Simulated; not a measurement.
A set of 12 reactions (redistribution), with CCSD(T)/CBS values in kJ/mol:

| reaction | ΔE |
| --- | --- |
| `[NH2][SnH2][F]` + `BC(F)OC#C` → `C#C[O][SnH2][NH2]` + `BC(F)F` | 10.3 |
| `F[SiH](F)[S][GeH3]` + `[AlH2][SH]` → `F[SiH](F)[AlH2]` + `S[S][GeH3]` | 254.9 |
| `[OH][GaH][OH]` + `O[SiH2][SiH2]F` → `[OH][GaH][SiH2]F` + `O[SiH2]O` | -69.7 |
| `[AlH2][NH][SiH2][SiH3]` + `C[SiH](C)O[SiH3]` → `C[SiH]([AlH2])O[SiH3]` + `CN[SiH2][SiH3]` | 218.2 |
| `CSB(O)Cl` + `CB[SiH2]Cl` → `OB(Cl)Cl` + `CB[SiH2]SC` | 27.4 |
| `N[Si](N)([SiH3])Cl` + `O[SiH2][CH2][GaH2]` → `N[Si](N)(O)Cl` + `[SiH3][SiH2][CH2][GaH2]` | -7.8 |
| `BO[SiH2]S` + `C[Se][SiH2]O` → `B[Se]C` + `O[SiH2]O[SiH2]S` | -34.0 |
| `[CH3][GeH2][TeH]` + `CC[SiH3]` → `[SiH3][TeH]` + `C[CH2][GeH2][CH3]` | 19.3 |
| `C[CH](C)[Ga]([CH](C)C)[CH](C)C` + `[OH][AlH][OH]` → `C[CH](C)[Ga]([OH])[CH](C)C` + `C[CH](C)[AlH][OH]` | 58.9 |
| `O[SiH]([SiH3])S` + `CB(C)CO` → `OC[SiH](O)S` + `CB(C)[SiH3]` | 25.6 |
| `CO[Si](O)(O)O` + `C=CS[SiH3]` → `C=CS[Si](O)(O)O` + `CO[SiH3]` | 19.0 |
| `C[SiH2][AlH][F]` + `B/C=C/CO` → `C[SiH2][AlH][OH]` + `B/C=C/CF` | 44.8 |

Isolated molecules relaxed with PBE0-D4/def2-TZVP; ΔE leaves out vibrations. CBS: MP2 limit from def2 TZ/QZ plus the TZ coupled-cluster correction, frozen cores. This one scheme is used for every species. Double bonds are as drawn, so ΔE can hold a change between cis and trans. DFT in def2-TZVPP. B3LYP here is the variant with VWN-RPA as its local correlation; programs differ in this. Elements past krypton have def2 core potentials. For Ga, Ge, Se, Sn, Te outer-core shells are correlated without core-valence functions, which leaves a few kJ/mol of doubt a bond. Scalar relativity is left out up to krypton. One conformer a species, not always the lowest. Close contacts that the SMILES don't draw, and that count in the energies: Ga···O 2.24 Å in `O[SiH2][CH2][GaH2]`.

(1) Give the mean, mean absolute and largest difference (level minus CCSD(T)/CBS, kJ/mol) for: PBE-D4, r2SCAN-D4, PBE0-D4, B3LYP-D4, ωB97X-V, ωB97M-V, PBE, r2SCAN, MP2/def2-TZVPP, HF/def2-QZVPP, MP2/def2-QZVPP, SCS-MP2/def2-QZVPP, HF/CBS(def2), CCSD/CBS(def2). (Estimate.)

The largest T1 diagnostic in the set is 0.015, for `[OH][GaH][OH]` (customary mark 0.02).

CCSD(T)/CBS is a level of theory with its own doubt, and the functionals carry their triple-zeta basis error, so these figures describe this set and don't rank the functionals.

## Answers

(1) The program gave:
```
             level  mean  mean absolute  largest
            PBE-D4  -5.2            7.4    -23.6
         r2SCAN-D4  -1.5            2.7     -7.6
           PBE0-D4  -3.3            5.4    -17.7
          B3LYP-D4  -2.5            4.2    -12.3
           ωB97X-V  -1.5            3.5     -8.8
           ωB97M-V  -0.5            3.5     -5.6
               PBE  -5.3            8.1    -24.7
            r2SCAN  -1.7            2.9    -11.3
    MP2/def2-TZVPP   2.3            4.2     16.0
     HF/def2-QZVPP   0.9            5.4    -11.1
    MP2/def2-QZVPP   2.7            3.6     14.1
SCS-MP2/def2-QZVPP   1.6            1.9      6.9
      HF/CBS(def2)   0.9            5.4    -11.2
    CCSD/CBS(def2)   0.3            0.9      2.6
```

Wall-clock times of runs on species here (5 to 31 atoms): PBE-D4/def2-TZVPP single point (48 runs), 0.45 to 10 s each on 2 to 11 threads, plus one NVIDIA H100 GPU for 4 of the runs; r2SCAN-D4/def2-TZVPP single point (48 runs), 0.75 to 14 s each on 2 to 11 threads, plus one NVIDIA H100 GPU for 4 of the runs; wB97X-V/def2-TZVPP single point (48 runs), 1.1 to 21 s each on 2 to 11 threads, plus one NVIDIA H100 GPU for 4 of the runs; MP2/def2-QZVPP single point (42 runs), 4.2 to 55 s each on 2 to 11 threads, plus one NVIDIA H100 GPU for 5 of the runs; PBE0-D4/def2-TZVP relaxation (48 runs), 2.6 s to 4.6 min each on 2 to 11 threads, plus one NVIDIA H100 GPU for 5 of the runs; PBE0-D4/def2-TZVP vibrational analysis (31 runs), 11 s to 5.7 min each on 2 to 4 threads, plus one NVIDIA H100 GPU for one of the runs. They ran on various AMD EPYC, Arm Neoverse and Intel Xeon processors (where recorded). Some hosts and some GPUs were shared, so the times are rough. The program was a development build.
